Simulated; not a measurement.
All-electron atom: the rutherfordium ion Rf2+ in [Rn] 5f14 7s1.5 7p0.5 (fractional occupations, a model configuration). Method: Dirac Kohn-Sham, PBEsol, spin-unpolarised, spherical densities, point nucleus; open shells are shared between the two j in proportion to 2j + 1; computed with a radial shooting solver on a logarithmic mesh with Libxc functionals.

Radial electron density D(r) = 4 pi r^2 rho(r):

```
   r/bohr * D(r) (the largest magnitude, 207, reaches the edge; | marks zero)
0.0005655 |      *
0.0007788 |         *
 0.001081 |             *
 0.001489 |                  *
  0.00205 |                         *
 0.002823 |                                *
 0.003888 |                                       *
 0.005398 |                                             *
 0.007433 |                                             *
  0.01024 |                                          *
   0.0141 |                                       *
  0.01957 |                                          *
  0.02695 |                                                  *
  0.03711 |                                                      *
  0.05111 |                                               *
  0.07038 |                                              *
  0.09771 |                                                      *
   0.1346 |                                           *
   0.1853 |                                    *
   0.2552 |                                        *
   0.3542 |                       *
   0.4878 |               *
   0.6718 |             *
   0.9252 |       *
    1.274 |   *
    1.769 | *
    2.436 *
    3.354 *
    4.619 *
    6.412 *
    8.831 *
```

D(r) has 5 maxima, at r = 0.00675, 0.0348, 0.0993, 0.237, 0.541 bohr, and minima at 0.0150, 0.0614, 0.172, 0.492 bohr, inside which lie 2.16, 10.73, 30.28, 64.16 electrons.

Run time: the calculation behind this took 0.22 s of wall time on one thread (processor not recorded).
